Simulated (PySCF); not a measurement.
Br (SMILES [Br+]), charge +1, triplet.

PySCF was given this input:
```python
from pyscf import gto, scf, mcscf
import numpy

mol = gto.Mole()
mol.atom = '''
    Br    0.00000000    0.00000000    0.00000000
'''
mol.basis = 'def2-svp'
mol.charge = 1
mol.spin = 2
mol.verbose = 3
mol.build()

mf = scf.ROHF(mol)
mf.kernel()
mc = mcscf.CASSCF(mf, 6, 4)
mc.fix_spin_(ss=2.0)
mc = mc.state_average_([0.5, 0.5])
mc.kernel()
```

Question: What does this run give for the number of basis functions, total energy of the lowest state?

Answer: 
```json
{
  "number_of_basis_functions": "32",
  "total_energy_of_the_lowest_state": "-2571.6987 Eh"
}
```

The energy is that of the lower root of the state-averaged CASSCF. The ³P ground term of Br⁺ has three degenerate spatial components without spin–orbit coupling, but the run averages over only two states. The third component is left out, so the orbitals need not keep the atom's spherical symmetry. The two roots have equal weights, yet the second lies at -2571.6921 Eh. This splitting is artificial, and leaving out the third component does not by itself explain it: six active orbitals need not form whole atomic shells, which can also break the symmetry. Averaging over all three states would weight them equally, but to keep them degenerate the active space must also consist of whole atomic shells.
